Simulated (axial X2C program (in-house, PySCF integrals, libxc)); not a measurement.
**Curves of LvCl by EOM-EA-CCSD**

Computed with an in-house all-electron X2C program for linear molecules (integrals from PySCF): two-component X2C with atomic mean-field Coulomb and Gaunt terms, Gaussian nuclei, basis Lv dyall-acv3z, Cl dyall-av3z with contracted cores.

Energies in eV from the lowest point of the lowest state; states are followed by energy order within each Ω. Reference: LvCl⁺, 12 electrons correlated in 92 virtual spinors with an MP2 remainder; levels at this size can be off by some tenths of an eV. Masses 293.000 and 34.969 u.

| R (Å) | (1)Ω=3/2 | (1)Ω=1/2 | (2)Ω=1/2 | (3)Ω=1/2 | (2)Ω=3/2 | (4)Ω=1/2 | (3)Ω=3/2 | (1)Ω=5/2 |
| --- | --- | --- | --- | --- | --- | --- | --- | --- |
| 2.493 | 0.2966 | 1.6174 | 3.5285 | 4.4752 | 4.9826 | 5.1150 | 5.3117 | 5.4945 |
| 2.602 | 0.0754 | 1.2590 | 3.4038 | 4.3823 | 4.8973 | 4.9980 | 5.2150 | 5.3998 |
| 2.710 | 0.0000 | 1.0632 | 3.4140 | 4.4258 | 4.9476 | 5.0257 | 5.2531 | 5.4406 |
| 2.832 | 0.0319 | 0.9779 | 3.5302 | 4.5794 | 5.1082 | 5.1685 | 5.3995 | 5.5904 |
| 2.954 | 0.1432 | 0.9890 | 3.7141 | 4.7998 | 5.3352 | 5.3832 | 5.6120 | 5.8067 |
| 3.116 | 0.3632 | 1.0975 | 4.0134 | 5.1447 | 5.6882 | 5.7257 | 5.9459 | 6.1461 |

**Question.** Fit the curves (1)Ω=3/2, (1)Ω=1/2, (2)Ω=1/2, (3)Ω=1/2, (2)Ω=3/2, (4)Ω=1/2, (3)Ω=3/2, (1)Ω=5/2 near their minima.

**Answer.** At EOM-EA-CCSD from LvCl⁺ (the fit fixes ωe to about one per cent; ωe of higher roots by this method can be off by ten per cent):

```csv
state,Te (cm⁻¹),Re (Å),ωe (cm⁻¹)
(1)Ω=3/2,0,2.732,258.5
(1)Ω=1/2,7860,2.874,219.7
(2)Ω=1/2,27400,2.644,290.2
(3)Ω=1/2,35350,2.614,308.5
(2)Ω=3/2,39510,2.608,311.0
(4)Ω=1/2,40290,2.629,308.6
(3)Ω=3/2,42060,2.618,304.2
(1)Ω=5/2,43560,2.616,306.1
```

For LvCl⁺ at CCSD, and between the minima:

Re = 2.584 Å, ωe = 327.8 cm⁻¹; removing the electron costs 6.897 eV without zero-point terms.

T1 of the reference reaches 0.033 (Lee–Taylor). Curves followed by order can swap character. Number of frozen shells: Lv 6 s, 5 p, 4 d, 2 f; Cl 2 s, 1 p. Roots with under 60 % one-particle weight at any point are counted in the labels but not shown, and the list ends where the roots sought for some Ω run out; states that need a further excitation are missing and may lie low or lowest. Curves with a minimum but no constants failed the fit check.

Timing: 7 timed runs behind this (inputs of 2 atoms) needed 18 s to 3.3 min of wall time each (median 20 s), on one thread of Intel Xeon at 2.3 GHz. The hosts were shared with other jobs, which can slow a run.
